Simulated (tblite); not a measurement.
Compound: C₅H₉FP (charge +1).
Geometry (GFN2-xTB, Å), atoms numbered from 1 in this order:
```xyz
16
C5H9FP angstrom
C      1.956   -0.564   -0.647
P      0.723   -0.085    0.572
C     -0.747   -1.170    0.559
C     -1.791   -0.316   -0.109
C     -1.476    0.955   -0.304
F     -2.276    1.848   -0.866
C     -0.121    1.466    0.140
H      2.380   -1.536   -0.387
H      2.755    0.177   -0.682
H      1.479   -0.631   -1.628
H      1.304   -0.008    1.819
H     -0.556   -2.094    0.004
H     -1.055   -1.449    1.572
H     -2.742   -0.740   -0.384
H     -0.224    2.143    0.993
H      0.385    2.012   -0.663
```

All values are computed: GFN2-xTB (tblite) harmonic vibrations without scaling, gas phase. The method is semi-empirical: single wavenumbers can be off by several per cent or more. Modes of hydrogen on phosphorus can be 10 to 20 % off. One conformer, not necessarily the lowest.

Harmonic wavenumbers (cm⁻¹): 44.2, 183.5, 187.4, 233.9, 252.8, 365.8, 417.2, 436.4, 571.1, 686.8, 705.0, 723.9, 778.8, 794.4, 817.9, 833.0, 869.2, 884.8, 912.6, 937.5, 1011.1, 1035.9, 1058.4, 1140.0, 1188.4, 1200.5, 1256.4, 1311.9, 1375.6, 1382.6, 1382.8, 1392.3, 1731.8, 2414.3, 2930.9, 2935.5, 2950.9, 2955.6, 2976.5, 2989.5, 2991.1, 3136.2.

A = 4069, B = 1538, C = 1306 MHz; mass 119.043 u (most abundant isotopes); point group C1, symmetry number 1.

**Question.** What is the zero-point energy?

**Answer.** Half the sum of the wavenumbers: 27192 cm⁻¹ = 325.29 kJ/mol.

**Question.** Entropy at 350 K, 1 bar (ideal gas, RRHO, classical rotation)?

**Answer.** Translation 171.80, rotation 119.43, vibration 98.60: S = 389.8 J/(mol K).

**Question.** And Cp and H(350 K) − H(0)?

**Answer.** Cp = 154.80 J/(mol K), of which vibrations give 121.54 (their classical limit is 42 R = 349.2); H(350 K) − H(0) = 30.98 kJ/mol without the zero-point energy, 19.34 from vibrations.

**Question.** How do the functions run with temperature in this model?

**Answer.** 
```csv
T (K),S (J/(mol K)),Cp (J/(mol K)),H − H(0) (kJ/mol),G − H(0) (kJ/mol),ln q(vib)
50,234.0,43.6,1.90,-9.80,0.34
100,269.2,60.2,4.48,-22.44,0.97
298.15,366.6,134.6,23.47,-85.85,4.25
373.15,400.0,163.3,34.66,-114.60,5.66
500,453.7,203.6,58.05,-168.79,8.15
750,547.2,257.1,116.18,-294.24,13.11
1000,626.2,291.3,185.01,-441.18,17.84
```

q(vib) and H(0) count from the zero-point level.

**Question.** Blend soft modes into free rotors: weight 1/[1 + (100 cm⁻¹/ν̃)⁴] for the oscillator and the rest for a rotor with moment μB/(μ + B), μ = h/(8π²ν), B = 10⁻⁴⁴ kg m². What vibrational entropy results?

**Answer.** 92.26 J/(mol K) in place of 98.60, which changes −T·S at 350 K by +2.22 kJ/mol.

**Question.** Which modes carry the vibrational entropy at 350 K?

**Answer.** 44.2 cm⁻¹: 22.51; 183.5 cm⁻¹: 10.85; 187.4 cm⁻¹: 10.69; 233.9 cm⁻¹: 8.95; 252.8 cm⁻¹: 8.36; 365.8 cm⁻¹: 5.66 J/(mol K); the other 36 give 31.57 together.

**Question.** What must be added to the electronic energy to get the Gibbs energy at 350 K and 1 bar?

**Answer.** ZPE + [H(350 K) − H(0)] − T·S = 325.29 + 30.98 − 136.44 = 219.83 kJ/mol.

Hindered rotation and anharmonicity are outside this model. Other conformers, if any are populated, would add a mixing term that is left out. The structure is chiral; the term R ln 2 for an equal mix with its mirror image is left out.

The GFN2-xTB harmonic vibrations run behind this (16 atoms in its input) took 0.45 s (wall time) on one thread of Arm Neoverse V1. The host was shared, so the time is rough.
